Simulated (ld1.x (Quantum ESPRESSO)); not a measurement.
# Building the ultrasoft potential for Cl (PBE, non-relativistic).

The input file (ld1.x (Quantum ESPRESSO) 7.5):

```
&input
   title='Cl', zed=17., rel=0, dft='PBE', iswitch=3,
   config='[Ne] 3s2 3p4 3d-2',
   nld=3, rlderiv=1.20, eminld=-4.0, emaxld=5.0, deld=0.02
 /
 &inputp
   pseudotype=3, tm=.true., lloc=-2, rcloc=0.90,
   nlcc=.true., new_core_ps=.true.,
   file_pseudopw='Cl.UPF', file_wfcaegen='ae.wfc', file_wfcncgen='nc.wfc', file_beta='beta', file_chi='chi', file_wfcusgen='us.wfc'
 /
6
3S  1  0   2.00   0.00  0.85  1.10  0.0
3S  1  0   0.00  -1.40  0.85  1.10  0.0
3P  2  1   4.00   0.00  0.75  0.95  0.0
3P  2  1   0.00   0.55  0.75  0.95  0.0
3D  3  2  -2.00   0.35  0.80  0.85  0.0
3D  3  2  -2.00   3.05  0.80  0.85  0.0
 &test
   configts(1)='3s2 3p4'
 /
```

Command:

```bash
ld1.x < Cl.in > Cl.out
```

The program printed (shortened: banner, matrices, multipoles, cross overlaps and the repeated all-electron block are left out):

```
[... start of the log left out ...]
     Message from routine run_pseudo:
     Warning: convergence not achieved
     Computing logarithmic derivative in   1.20389
     Computing the partial wave expansion
     R is outside the sphere for l=    0 j= 0.00
     R is outside the sphere for l=    0 j= 0.00
     R is outside the sphere for l=    1 j= 0.00
     R is outside the sphere for l=    1 j= 0.00
     R is outside the sphere for l=    2 j= 0.00
     R is outside the sphere for l=    2 j= 0.00

     ---------------------- Testing the pseudopotential ----------------------

     Cl

     atomic number is 17.00   valence charge is  7.00
     dft =PBE   lsd =0 sic =0 latt =0  beta=0.20 tr2=1.0E-14
     mesh =1157 r(mesh) = 101.16842 xmin = -7.00 dx = 0.01250

     n l     nl             e AE (Ry)        e PS (Ry)    De AE-PS (Ry)
     1 0     3S   1( 2.00)       -2.34589       -0.00000       -2.34589  !
     2 1     3P   1( 4.00)       -1.42869       -0.00000       -1.42869  !

     eps = 1.7E-04  iter =201

     Etot =    -918.906069 Ry,    -459.453034 Ha,  -12502.353982 eV
     Etotps =   -37.140855 Ry,     -18.570427 Ha,    -505.327071 eV

     Ekin =      -1.595610 Ry,      -0.797805 Ha,     -21.709380 eV
     Encl =     -46.281381 Ry,     -23.140690 Ha,    -629.690262 eV
     Ehrt =      25.884068 Ry,      12.942034 Ha,     352.170686 eV
     Ecxc =     -20.892848 Ry,     -10.446424 Ha,    -284.261678 eV
     (Ecc =     -12.906620 Ry,      -6.453310 Ha,    -175.603514 eV)
     Epseu=       5.744916 Ry,       2.872458 Ha,      78.163562 eV

     ---------------------- End of pseudopotential test ----------------------
```

The run took about 2.4 s on one core of a shared server CPU.
